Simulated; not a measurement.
Frontier orbitals of C$_{2}$H$_{7}$InO, SMILES `OC[CH2][InH2]`.

```xyz
11

O     0.6025    0.3484   -1.2581
C     1.1490    0.1288    0.0782
C     0.0232   -0.0314    1.0719
In   -1.5445   -0.5313   -0.3809
H     0.5461    1.2939   -1.4209
H     1.8424    0.9459    0.3007
H     1.7326   -0.7887   -0.0104
H    -0.2097    0.8966    1.5971
H     0.2297   -0.8076    1.8088
H    -1.6779   -2.1464   -0.9770
H    -2.6934    0.6917   -0.8094
```

Charge 0, multiplicity 1. Correlated methods include outer-core shells of In, which these sets cover unevenly. In takes the def2 core potential. The structure was optimised at the PBE0-D4/def2-TZVP level. It is one conformer, not always the lowest. Basis def2-TZVPP, the Gaussian-basis code of the program.

Orbital energies of one run (eV). Highest occupied ones, from the top: -5.73, -6.34, -7.17, -8.31, -9.19, -9.55, -10.50, -11.34, -13.05, -14.97, -17.56, -17.81, -17.86, -17.87. Empty: -1.52, -0.25, 0.28, 0.57, 0.97, 1.48.

**Question.** Which functional gave them?
A. r2SCANh
B. CAM-B3LYP
C. BLYP
D. HSE06 (plane-wave form)

**Answer.** C. HOMO energies: BLYP -5.73, HSE06 -6.58, r2SCANh -6.49, CAM-B3LYP -8.29 eV.

Wall times of runs on this molecule (11 atoms): PBE0-D4/def2-TZVPP single point, 2.7 s; PBE0-D4/def2-TZVP relaxation, 39 s; PBE0-D4/def2-TZVP vibrational analysis, 2.3 min. They ran on 4 threads of Arm Neoverse V2. The hosts were shared, so the times are rough. The program was a development build.
